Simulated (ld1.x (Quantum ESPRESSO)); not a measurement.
## revPBE TM dataset for Cl, scalar-relativistic all-electron reference.

ld1.x (Quantum ESPRESSO) 7.5 input, shortened:

```
&input
   title='Cl', zed=17., rel=1, dft='REVPBE', iswitch=3,
   config='[Ne] 3s2 3p5 3d-2'
 /
 &inputp
   pseudotype=2, tm=.true., lloc=0,
   nlcc=.true., rcore=0.28
 /
3
2P  2  1   6.00   0.00  0.65  0.65  0.0
3D  3  2  -2.00   0.25  0.55  0.55  0.0
2S  1  0   2.00   0.00  0.35  0.35  0.0
 &test
   configts(1)='2s2 2p6 3s2 3p5'
 /
```

Occupied shells without a wave of their own: 3p, 3s. They enter only through the test configuration that unscreens the potential, and ld1.x also counts them in the model core charge.

All-electron outer shells of the reference configuration (revPBE, scalar-relativistic, ld1.x):

```json
{"shell": "1s", "level (eV)": "-2751.74", "outermost node (bohr)": "–", "outermost maximum (bohr)": "0.06"}
{"shell": "2s", "level (eV)": "-252.79", "outermost node (bohr)": "0.12", "outermost maximum (bohr)": "0.36"}
{"shell": "2p", "level (eV)": "-191.56", "outermost node (bohr)": "–", "outermost maximum (bohr)": "0.30"}
{"shell": "3s", "level (eV)": "-20.67", "outermost node (bohr)": "0.55", "outermost maximum (bohr)": "1.29"}
{"shell": "3p", "level (eV)": "-8.56", "outermost node (bohr)": "0.53", "outermost maximum (bohr)": "1.43"}
```

Q: Tests: 2s2 2p6 3s2 3p4; 2s2 2p6 3s2 3p3; 2s2 2p6 3s2 3p2; 2s2 2p6 3s2 3p4.5; 2s2 2p6 3s1 3p5; 2s1 2p6 3s2 3p5; 2s2 2p6 3s2 3p1. Which has the largest error in its energy relative to the reference configuration, and how large is it?

A: 2s1 2p6 3s2 3p5, with -581 meV (all-electron minus pseudo) on +269.42 eV.

A Bessel basis up to 400 Ry misses an occupied level by 0.03 Ry, so cutoffs and ghosts were not judged. ld1.x takes every shell without a wave as core, so the model core holds the 3p, 3s electrons as well and exchange and correlation see them twice. This cancels in the reference configuration, but the file is broken for other ones, and its errors say nothing about a proper core correction.

Run time: the run behind this needed 0.91 s (wall time) on one thread (processor not recorded).
